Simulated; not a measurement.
All-electron atom: Bk2+ in [Rn] 5f6 7p3 (not the ground configuration).

Calculated with a radial shooting solver on a logarithmic mesh with Libxc functionals: Dirac Kohn-Sham, PBE, spin-unpolarised, spherical densities, finite nucleus; open shells fill j = l - 1/2 first; Fermi nuclear charge, rms radius 5.82 fm (estimated from 0.836 A^(1/3) + 0.57 fm).

Energy parts (hartree):
| part | energy |
|---|---|
| total | -32197.0164 |
| kinetic | 40599.2129 |
| electron-nucleus | -84058.9936 |
| Hartree | 11789.7968 |
| exchange-correlation | -527.0325 |

Orbitals (lengths in bohr, moments of r in powers of bohr; <r^-3> diverges for s and p1/2):
orbital  occ.  eigenvalue (hartree)  <r^-3>       <r^4>   <1/r>      <r>  small-component weight
1s1/2       2             -4841.233       -   1.474e-07   135.0  0.01261                1.44e-01
2s1/2       2             -923.9836       -  0.00001943   34.58  0.05203                3.44e-02
2p1/2       2             -893.8554       -  0.00001089   34.60  0.04177                3.46e-02
2p3/2       4             -710.2616   42910  0.00002260   24.24  0.05270                2.86e-02
3s1/2       2             -238.2333       -   0.0006895   12.50   0.1358                1.19e-02
3p1/2       2             -224.2134       -   0.0005773   12.43   0.1271                1.19e-02
3p3/2       4             -181.3271   10890   0.0009810   9.677   0.1467                1.01e-02
3d3/2       4             -159.0851    1949   0.0006121   9.581   0.1261                9.99e-03
3d5/2       6             -150.6580    1452   0.0007098   9.058   0.1317                9.56e-03
4s1/2       2             -63.58586       -     0.01361   5.367   0.2936                4.41e-03
4p1/2       2             -57.10838       -     0.01364   5.262   0.2909                4.31e-03
4p3/2       4             -45.62823    2961     0.02190   4.319   0.3287                3.63e-03
4d3/2       4             -35.32935   503.1     0.02226   4.144   0.3233                3.41e-03
4d5/2       6             -33.25836   363.9     0.02527   3.960   0.3344                3.25e-03
4f5/2       6             -19.69752   92.85     0.02457   3.713   0.3189                2.91e-03
4f7/2       8             -19.13389   86.27     0.02610   3.644   0.3242                2.84e-03
5s1/2       2             -15.51544       -      0.2285   2.422   0.6014                1.49e-03
5p1/2       2             -12.88698       -      0.2664   2.313   0.6210                1.40e-03
5p3/2       4              -9.98834   745.2      0.4297   1.958   0.7001                1.15e-03
5d3/2       4              -6.11396   108.0      0.6698   1.743   0.7686                9.44e-04
5d5/2       6              -5.67753   76.96      0.7685   1.672   0.7953                8.90e-04
5f5/2       6              -1.45527   11.16       3.446   1.216    1.076                5.02e-04
5f7/2       0              -1.39046   10.17       3.781   1.188    1.100                4.83e-04
6s1/2       2              -3.21639       -       4.779   1.049    1.286                3.92e-04
6p1/2       2              -2.39360       -       7.051  0.9478    1.406                3.27e-04
6p3/2       4              -1.85768   133.5       12.24  0.8045    1.612                2.52e-04
7p1/2       2              -0.60976       -       223.5  0.3748    3.371                6.12e-05
7p3/2       1              -0.52328   22.54       346.1  0.3326    3.770                5.06e-05

The highest occupied level is 7p3/2 at -14.239 eV. The configuration is held as typed, so some empty levels lie below it. Summed over all electrons, <r^2> = 84.01 bohr^2, which gives a Langevin (diamagnetic) susceptibility term of -66.5 x 10^-6 cm^3/mol.

The run behind this needed 0.2 s of wall time on one thread (processor not recorded).
